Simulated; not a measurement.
Species: Ra LXXXII. Configuration: [He] 2s2 2p3.

All-electron calculation, scalar-relativistic Kohn-Sham, exchange-only LDA, spin-polarised, spherical densities, point nucleus; open shells are filled with parallel spins first (spin-orbit coupling, left out, can overturn this in heavy ions). Program: a radial shooting solver on a logarithmic mesh with Libxc functionals.

Energy parts (hartree):
total: -13661.3734
kinetic: 16996.7270
electron-nucleus: -31096.2419
Hartree: 555.7670
exchange: -117.6254

Orbitals (lengths in bohr, moments of r in powers of bohr; <r^-3> diverges for s and p1/2; r(90%) holds 90 % of the orbital's charge):
| orbital | occ. | eigenvalue (hartree) | <r^4> | <r^-3> | <1/r> | r(90%) |
|---|---|---|---|---|---|---|
| 1s up | 1 | -4181.975 | 2.444e-07 | - | 113.9 | 0.0268 |
| 1s down | 1 | -4179.198 | 2.439e-07 | - | 113.9 | 0.0268 |
| 2s up | 1 | -1021.603 | 0.00003054 | - | 27.56 | 0.0926 |
| 2s down | 1 | -1017.191 | 0.00003076 | - | 27.50 | 0.0928 |
| 2p up | 3 | -914.9495 | 0.00002545 | 42280 | 23.50 | 0.0885 |
| 2p down | 0 | -909.9421 | 0.00002573 | 42140 | 23.46 | 0.0888 |

The highest occupied level is 2p up at -24897 eV. The density falls to 0.001 e/bohr^3 at r = 0.25 bohr.

The run behind this took 0.06 s on one thread (processor not recorded).
